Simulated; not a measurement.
All-electron atom: Lr XCVIII in [He] 2s2 2p2.

All-electron calculation, Dirac Kohn-Sham, RPBE, spin-unpolarised, spherical densities, finite nucleus; open shells fill j = l - 1/2 first; Fermi nuclear charge, rms radius 5.95 fm (estimated from 0.836 A^(1/3) + 0.57 fm). Program: a radial shooting solver on a logarithmic mesh with Libxc functionals.

Energy parts (hartree):
total: -18957.5914
kinetic: 28897.2040
electron-nucleus: -48308.9851
Hartree: 613.7109
exchange-correlation: -159.5212

Orbitals (lengths in bohr, moments of r in powers of bohr; <r^-3> diverges for s and p1/2; r(max) is where P^2 peaks):
orbital  occ.  eigenvalue (hartree)  <r^-3>    r(max)  <1/r>      <r>  small-component weight
1s1/2       2             -6126.415       -  0.006488  152.8  0.01141                1.67e-01
2s1/2       2             -1542.586       -   0.03984  40.91  0.04587                4.22e-02
2p1/2       2             -1524.241       -   0.02714  40.96  0.03622                4.22e-02
2p3/2       0             -1256.256   58020   0.03721  26.85  0.04737                3.44e-02
3s1/2       0             -642.4256       -    0.1074  16.19   0.1117                1.74e-02
3p1/2       0             -636.6415       -   0.09743  16.18   0.1025                1.74e-02
3p3/2       0             -558.4509   19090    0.1144  12.08   0.1189                1.52e-02

The highest occupied level is 2p1/2 at -41477 eV. The electron density at the nucleus is 1.501e+07 e/bohr^3. The density falls to 0.001 e/bohr^3 at r = 0.20 bohr.

Timing: the run behind this took 0.04 s (wall time) on one thread (processor not recorded).
